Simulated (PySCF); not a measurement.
Calculation: B3LYP-D3(BJ)/def2-TZVP // B3LYP-D3(BJ)/def2-SVP run with PySCF. Gas-phase values, no solvent. One relaxed conformer stands for a flexible species; it need not be the lowest. B3LYP has the VWN-RPA correlation part, as in Gaussian. Delta-SCF ions had no search for a lower state. Excitations are Tamm–Dancoff values on a coarser integration grid. The basis has no diffuse functions, so Rydberg states are missing or too high.

Reference species: [Al(F)3(pyridine)] (neutral, multiplicity 1).

The HOMO is -8.76 eV and the T1 excitation (TDA) is 4.23 eV. The vertical ionisation energy (Delta-SCF) comes out as 10.91 eV.

Changed species: [Al(F)3(CH3CN)] (adduct with CH3CN; the reference has adduct with pyridine).

### Question
Give the shifts of the HOMO, T1 excitation (TDA) and vertical ionisation energy (Delta-SCF).

### Answer
the HOMO falls by 0.92 eV, to -9.68 eV; the T1 excitation (TDA) rises by 2.14 eV, to 6.37 eV; the vertical ionisation energy (Delta-SCF) rises by 1.44 eV, to 12.35 eV.
